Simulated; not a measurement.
Species: C$_{8}$H$_{6}$OS, SMILES `O=S1C=c2ccccc2=C1` with one electron removed (charge 1, multiplicity 2).

Problem. Give a relaxed geometry from PBE-D3(BJ)/def2-SVP.

Solution. the end point of this relaxation (outside a Z-matrix the atoms follow the SMILES, hydrogens last).
Cartesian coordinates (Å) in one orientation:
```xyz
16

O      4.118    -0.326     0.114
S      2.702    -0.338    -0.343
C      1.465    -1.355     0.361
C      0.219    -0.713     0.236
C     -1.066    -1.283     0.417
C     -2.206    -0.477     0.230
C     -2.088     0.870    -0.171
C     -0.827     1.454    -0.397
C      0.340     0.681    -0.178
C      1.677     1.080    -0.363
H      1.696    -2.391     0.648
H     -1.168    -2.334     0.725
H     -3.204    -0.905     0.409
H     -2.996     1.479    -0.300
H     -0.746     2.504    -0.714
H      2.084     2.054    -0.674
```
